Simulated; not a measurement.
Results of a calculation; reference values are marked as such.
Q: Neutral hassium: order these configurations by energy. Level of theory: scalar-relativistic Kohn-Sham, BLYP, spin-polarised, spherical densities, finite nucleus; Fermi nuclear charge, rms radius of each element as measured or else 0.836 A^(1/3) + 0.57 fm (a radial shooting solver on a logarithmic mesh with Libxc functionals). Open shells are filled with parallel spins first. [Rn] 5f14 6d5 7s2 7p1; [Rn] 5f14 6d6 7s1 7p1; [Rn] 5f14 6d6 7s2; [Rn] 5f14 6d7 7s1.

A: From the lowest, in eV above it: [Rn] 5f14 6d6 7s2 0.000; [Rn] 5f14 6d7 7s1 2.924; [Rn] 5f14 6d5 7s2 7p1 3.242; [Rn] 5f14 6d6 7s1 7p1 5.532.

Timing: 4 timed runs behind this took 1.1 to 14 s of wall time each, on one thread (processor not recorded).
